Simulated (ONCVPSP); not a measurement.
**Fm (Z = 100), ONCV: configuration errors across variants**

```json
{
 "Element": "fermium",
 "Generator": "ONCVPSP 4.0.1",
 "Type": "optimised norm-conserving Vanderbilt (ONCV)",
 "Functional": "LDA (Perdew-Wang 92)",
 "Relativity": "fully relativistic",
 "Frozen core": "[Xe] 4f14 5d10",
 "Valence charge": "22",
 "Reference configuration": "5f12 6s2 6p6 7s1 (charge +1)",
 "Partial waves": "6s+7s: rc 1.70 bohr, ncon 4, nbas 8, qcut 6.2 1/bohr, 2 projectors; 6p: rc 2.10 bohr, ncon 4, nbas 7, qcut 5.7 1/bohr, 2 projectors, debl 2 Ha; d scattering state at 0.12 Ha: rc 1.75 bohr, ncon 3, nbas 6, qcut 6.3 1/bohr, 2 projectors, debl 1.5 Ha; 5f: rc 1.05 bohr, ncon 4, nbas 9, qcut 12.1 1/bohr, 2 projectors, debl 2.2 Ha",
 "Local potential": "polynomial inside 0.80 bohr (lpopt 5, dvloc0 3 Ha)",
 "Core correction": "Teter function, fcfact 5, rcfact 1.05"
}
```

Open shells are filled in proportion to 2j + 1.

In the d channel the program set the typed energies aside and used 0.050, 1.550 Ha (j = l + 1/2; the other j can differ).

All-electron excitation energies from the reference (eV): (1) 5f12 6s2 6p6 7s2 -7.028; (2) 5f12 6s2 6p6 7s0 12.914; (3) 5f11 6s2 6p6 7s0 40.009; (4) 5f12 6s2 6p6 7s0 7p2 0.242.

A true bound ghost makes a file unfit for plane-wave use even where its test errors are small: the radial tests pick states by their node count and pass the ghost by.

Errors AE − PS in meV (a dash: test not solved or not reliable):

| change | (1) | (2) | (3) | (4) | bound ghosts | GHOST(+) flags above zero |
| --- | --- | --- | --- | --- | --- | --- |
| base | -0.5 | +0.3 | -4.4 | +0.3 | s, p3/2, d5/2, p1/2, d3/2 | s |
| core correction Teter function, fcfact 5, rcfact 1.02 | -0.5 | +0.3 | -4.1 | +0.3 | s, p3/2, d5/2, p1/2, d3/2 | s |
| core correction Teter function, fcfact 5, rcfact 1.34 | -0.5 | +0.2 | -8.0 | +0.3 | s, p3/2, d5/2, p1/2, d3/2 | s |
| core correction Teter function, fcfact 5, rcfact 1.58 | -0.6 | -0.1 | -15 | +0.1 | s, p3/2, d5/2, p1/2, d3/2 | s |
| core correction Teter function, fcfact 5, rcfact 1.74 | -0.8 | -0.8 | -26 | -0.2 | s, p3/2, d5/2, p1/2, d3/2 | s |
| core correction Teter function, fcfact 5, rcfact 1.98 | -2.1 | -5.3 | -67 | -2.1 | s, p3/2, d5/2, p1/2, d3/2 | s |

Question: Give the same row for: core correction Teter function, fcfact 5, rcfact 1.2.

Answer: -0.5, +0.3, -6.0, +0.3; bound ghosts: s, p3/2, d5/2, p1/2, d3/2; GHOST(+) flags above zero: s.

Run times: 7 timed runs behind this took 7.7 to 8.1 s of wall time each (median 7.8 s), on one thread (processor not recorded).
